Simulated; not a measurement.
C3H9BO3, charge +2, triplet, geometry from GFN2-xTB of the parent state (a state made from the parent by changing its charge; the spin is typed, not shown lowest); the program with B3LYP/6-31G.

Here is a job for the program.
Input:
```yaml
crystal:
  periodic: [false, false, false]
  atoms:
    - {symbol: B, position_ang: [-0.50037593, 0.35513547, 0.52856543]}
    - {symbol: O, position_ang: [0.88825787, 0.87656239, 0.24811179]}
    - {symbol: C, position_ang: [1.08572997, 2.22826773, 0.07685660]}
    - {symbol: H, position_ang: [0.86040822, 2.79175450, 0.99271732]}
    - {symbol: H, position_ang: [2.12597834, 2.38737002, -0.22267060]}
    - {symbol: H, position_ang: [0.43259254, 2.61507008, -0.71802856]}
    - {symbol: O, position_ang: [-0.43931359, -0.97239146, 1.10454057]}
    - {symbol: C, position_ang: [0.71266937, -1.72533019, 0.93342794]}
    - {symbol: H, position_ang: [1.58828818, -1.15805606, 1.27703718]}
    - {symbol: H, position_ang: [0.60419229, -2.65897979, 1.48994227]}
    - {symbol: H, position_ang: [0.89283781, -1.95286996, -0.13068918]}
    - {symbol: O, position_ang: [-0.99676070, 0.32710654, -0.91042295]}
    - {symbol: C, position_ang: [-1.14672262, -0.85682507, -1.59046218]}
    - {symbol: H, position_ang: [-0.16750167, -1.31479700, -1.82019329]}
    - {symbol: H, position_ang: [-1.73558629, -1.58554706, -1.01973395]}
    - {symbol: H, position_ang: [-1.62685866, -0.62651693, -2.54797756]}
basis:
  gaussian:
    orbitals: 6-31G
hamiltonian:
  xc: b3lyp
total_charge: 2
magnetization: {spin_polarized: true, initial_magnetization: 2}
```

Predict the main parts of the log of this run.


```
Functional definition: B3LYP
1020 factors; integrals over basis functions are off by at most 1.9e-4 eV
mean field evaluation 1: about -10022.8608 eV, gradient 7.6e1 eV
mean field evaluation 2: about -9944.5681 eV, gradient 1.4e2 eV
mean field evaluation 4: about -10044.5079 eV, gradient 2.6e1 eV
mean field evaluation 8: about -10047.7239 eV, gradient 8.5e-1 eV
mean field evaluation 16: about -10048.0271 eV, gradient 2.6e-2 eV
mean field evaluation 32: about -10048.0272 eV, gradient 3.8e-5 eV
mean field -10048.02718101 eV, -369.2581881046 hartree, gradient 3.8e-5 eV, S^2 2.050376; 6 other end points of the search recorded, 0 dependent functions left out
reference -10048.02742272 eV, -369.2581969874 hartree; 28, 26 occupied and 53, 55 virtual orbitals, 1020 factors
Total energy: -10048.02742272 eV, -369.2581969874 hartree
```
